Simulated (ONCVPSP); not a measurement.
## Building the ONCV potential for Bi (Z = 83) (PBE, scalar-relativistic).

Bi, optimised norm-conserving Vanderbilt (ONCV), made with ONCVPSP 4.0.1 (PBE, scalar-relativistic). Core [Xe] 4f14 5d10, reference 6s1.75 6p3.25. Waves: 6s: rc 1.45 bohr, ncon 3, nbas 7, qcut 5.2 1/bohr, 2 projectors, debl 2.2 Ha; 6p: rc 1.80 bohr, ncon 4, nbas 8, qcut 5.2 1/bohr, 2 projectors, debl 0.7 Ha. Local part: polynomial inside 1.20 bohr (lpopt 3, dvloc0 0 Ha). Core correction: none.

All-electron outer shells of the reference configuration (PBE, scalar-relativistic, ld1.x):

```tsv
shell	level (eV)	outermost node (bohr)	outermost maximum (bohr)
5p	-96.30	0.48	0.86
5d	-27.50	0.51	1.03
6s	-14.74	0.98	1.86
6p	-4.74	1.14	2.44
```

(1) Is a potential produced?

Answers

(1) No. ONCVPSP 4.0.1 stopped with "ERROR pspot: first pseudo wave function has node, program will stop": the optimised pseudo-wave of the first projector has a node, so the radial equation cannot be inverted for a potential. It happened in the s channel.

The ONCVPSP run behind this lasted 0.34 s of wall time on one thread (processor not recorded).
